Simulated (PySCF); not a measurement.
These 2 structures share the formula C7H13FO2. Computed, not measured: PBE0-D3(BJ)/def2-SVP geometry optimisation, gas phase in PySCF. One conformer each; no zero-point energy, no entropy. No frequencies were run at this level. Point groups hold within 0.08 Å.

Question: Rank from lowest to highest electronic energy at this level (kJ/mol).
A. `[CH3:1][O:2][CH:3]([O:4][CH3:5])/[C:6]([CH3:7])=[C:8](\[CH3:9])[F:10]` with C1–O2–C3–O4 170°, O2–C3–O4–C5 -65°, O2–C3–C6–C7 128°
B. `[CH3:1][CH2:2][CH2:3][C@@H:4]1[O:5][CH2:6][CH2:7][O:8][C@@H:9]1[F:10]` with C1–C2–C3–C4 177°, C2–C3–C4–O5 -59°, C3–C4–O5–C6 180°, C4–O5–C6–C7 58°, O5–C6–C7–O8 -57°, C6–C7–O8–C9 55°

Answer: B (0.0), A (102.6).

As drawn, the higher has a C=C bond outside aromatic rings, which the lower lacks.

```json
{"SMILES": "CCC[C@@H]1OCCO[C@@H]1F", "E (Eh)": "-523.90286", "E rel (kJ/mol)": "0.0", "dipole (D)": "1.63", "point group": "C1", "A, B, C (MHz)": "2604, 789.1, 668.4"}
{"SMILES": "COC(OC)/C(C)=C(\\C)F", "E (Eh)": "-523.86380", "E rel (kJ/mol)": "102.6", "dipole (D)": "2.10", "point group": "C1", "A, B, C (MHz)": "1668, 897.2, 868.6"}
```

Question: How do the relative energies change in single points at PBE0/pcSseg-1 (no added dispersion term) on the same geometries?

Answer: 
| SMILES | PBE0-D3(BJ)/def2-SVP (kJ/mol) | PBE0/pcSseg-1 (kJ/mol) | shift |
| --- | --- | --- | --- |
| CCC[C@@H]1OCCO[C@@H]1F | 0.0 | 0.0 | 0.0 |
| COC(OC)/C(C)=C(\C)F | 102.6 | 98.1 | -4.5 |

Each column counts from its own lowest isomer. The order is unchanged; the largest shift is 4.5 kJ/mol.

Wall time of the runs with 23 atoms in the input: PBE0/pcSseg-1 NMR shielding (2 runs), 59 to 98 s each; PBE0-D3(BJ)/def2-SVP geometry optimisation (2 runs), 3.1 to 5.2 min each. They ran on one thread of Arm Neoverse N1 or Arm Neoverse V2. This isn't a like-for-like benchmark. The hosts were shared with other jobs, which can slow a run.
